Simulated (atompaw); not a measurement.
PBEsol PAW (atompaw) dataset for Se (Z = 34), scalar-relativistic all-electron reference.

atompaw 4.2.0.5 input, output lines left out:

```
Se 34
GGA-PBESOL scalarrelativistic loggrid 1500 logderivrange -6 5 276
4 4 3 0 0 0
4 1 4
0 0 0
c
c
c
v
c
c
v
v
2
1.70 1.25 1.70 1.40
y
-0.6
n
y
0.2
n
y
-1.85
n
custom rrkj vanderbiltortho gaussian
bessel
1.70
1.70
1.70
1.70
0.95
0.95
```

All-electron outer shells of the reference configuration (PBEsol, scalar-relativistic, ld1.x):

| shell | level (eV) | outermost node (bohr) | outermost maximum (bohr) |
| --- | --- | --- | --- |
| 3s | -213.09 | 0.24 | 0.50 |
| 3p | -152.76 | 0.21 | 0.50 |
| 3d | -53.12 | – | 0.45 |
| 4s | -17.29 | 0.70 | 1.51 |
| 4p | -6.51 | 0.74 | 1.80 |

(1) Estimate the cutoffs (Ry, on a coarse ladder) from which the occupation-weighted sum of valence levels, in a spherical-Bessel basis at the reference potential, stays within 10 and 1 mRy of its value at 400 Ry.

(2) Does the potential have ghost states?

(3) Is the overlap operator S = 1 + Σ q|β⟩⟨β| positive definite (Bessel basis up to 400 Ry)?

(4) Which valence shell sets the plane-wave cutoff?

Results:

(1) 180 Ry and 300 Ry.

(2) No extra level below or beside the all-electron valence levels (s, p, d, f tested).

(3) Yes: its lowest eigenvalue is 0.40 (s channel).

(4) 3d: its level needs 180 Ry to come within 1 mRy, against 12 Ry for 4s.

Time and hardware: the atompaw run behind this took 12 s of wall time on one thread (processor not recorded).
